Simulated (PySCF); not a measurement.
SMILES C#CC#C[C@@H]1C=C(C)C1, C₉H₈

Molfile (atoms numbered from 1):
```
C9H8
     RDKit          3D

 17 17  0  0  0  0  0  0  0  0999 V2000
    4.8876   -0.3049   -0.8092 C   0  0  0  0  0  0  0  0  0  0  0  0
    3.7073   -0.0693   -0.8567 C   0  0  0  0  0  0  0  0  0  0  0  0
    2.3733    0.1828   -0.9075 C   0  0  0  0  0  0  0  0  0  0  0  0
    1.1871    0.4011   -0.9738 C   0  0  0  0  0  0  0  0  0  0  0  0
   -0.2281    0.6444   -1.0084 C   0  0  2  0  0  0  0  0  0  0  0  0
   -0.7877    1.5000    0.1120 C   0  0  0  0  0  0  0  0  0  0  0  0
   -1.5544    0.5295    0.6046 C   0  0  0  0  0  0  0  0  0  0  0  0
   -2.5160    0.4035    1.7244 C   0  0  0  0  0  0  0  0  0  0  0  0
   -1.1192   -0.4937   -0.4159 C   0  0  0  0  0  0  0  0  0  0  0  0
    5.9150   -0.5085   -0.7669 H   0  0  0  0  0  0  0  0  0  0  0  0
   -0.5295    0.9604   -2.0122 H   0  0  0  0  0  0  0  0  0  0  0  0
   -0.5959    2.5234    0.3754 H   0  0  0  0  0  0  0  0  0  0  0  0
   -2.1940   -0.3812    2.4094 H   0  0  0  0  0  0  0  0  0  0  0  0
   -3.5015    0.1282    1.3476 H   0  0  0  0  0  0  0  0  0  0  0  0
   -2.5940    1.3409    2.2705 H   0  0  0  0  0  0  0  0  0  0  0  0
   -1.8984   -0.8565   -1.0848 H   0  0  0  0  0  0  0  0  0  0  0  0
   -0.5585   -1.3388   -0.0185 H   0  0  0  0  0  0  0  0  0  0  0  0
  1  2  3  0
  2  3  1  0
  3  4  3  0
  4  5  1  0
  5  6  1  0
  6  7  2  0
  7  8  1  0
  7  9  1  0
  9  5  1  0
  1 10  1  0
  5 11  1  6
  6 12  1  0
  8 13  1  0
  8 14  1  0
  8 15  1  0
  9 16  1  0
  9 17  1  0
M  END
```

Level of theory: GIAO B97-2/pcSseg-1 magnetisability, rotational g tensor and spin-rotation constants, non-relativistic, gas phase (PySCF). Geometry: GFN2-xTB.

Q: Give the nuclear spin-rotation constants along the inertial axes (H = +C I·J) beside the isotropic shieldings.

A: Rotational constants 5.5961, 0.6410, 0.6295 GHz. A star marks the isotopologue with that one atom substituted, in its own axes.
| atom | isotope | Caa (kHz) | Cbb (kHz) | Ccc (kHz) | mean (kHz) | σ (ppm) |
| --- | --- | --- | --- | --- | --- | --- |
| H10 | 1H | -0.024 | -0.066 | -0.072 | -0.054 | 30.6 |
| H11 | 1H | -0.631 | 0.032 | -0.064 | -0.221 | 28.4 |
| H12 | 1H | -0.598 | -0.070 | 0.061 | -0.202 | 25.9 |
| H13 | 1H | -0.600 | -0.013 | -0.039 | -0.218 | 29.9 |
| H14 | 1H | -0.143 | -0.050 | -0.056 | -0.083 | 30.0 |
| H15 | 1H | -0.535 | -0.061 | 0.002 | -0.198 | 29.8 |
| H16 | 1H | -0.430 | -0.021 | -0.040 | -0.164 | 29.0 |
| H17 | 1H | -0.469 | -0.040 | -0.021 | -0.176 | 29.4 |
| C1 | 13C* | 0.323 | 0.181 | 0.196 | 0.234 | 117.0 |
| C2 | 13C* | 0.183 | 0.193 | 0.211 | 0.196 | 114.6 |
| C3 | 13C* | 0.499 | 0.180 | 0.193 | 0.291 | 114.2 |
| C4 | 13C* | 0.114 | 0.211 | 0.231 | 0.185 | 106.1 |
| C5 | 13C* | 0.926 | 0.102 | 0.098 | 0.376 | 156.1 |
| C6 | 13C* | 1.710 | 0.166 | 0.247 | 0.708 | 52.4 |
| C7 | 13C* | 1.942 | 0.173 | 0.276 | 0.797 | 31.1 |
| C8 | 13C* | 0.750 | 0.089 | 0.101 | 0.314 | 166.1 |
| C9 | 13C* | 0.860 | 0.111 | 0.132 | 0.368 | 144.0 |

For the geometry as given, no vibrational averaging.

The PySCF run behind this (17 atoms in its input) took 38 s of wall time on one thread of Intel Xeon 6975P-C, with a peak memory of 0.93 GiB. The host was shared with other jobs, which can slow a run.
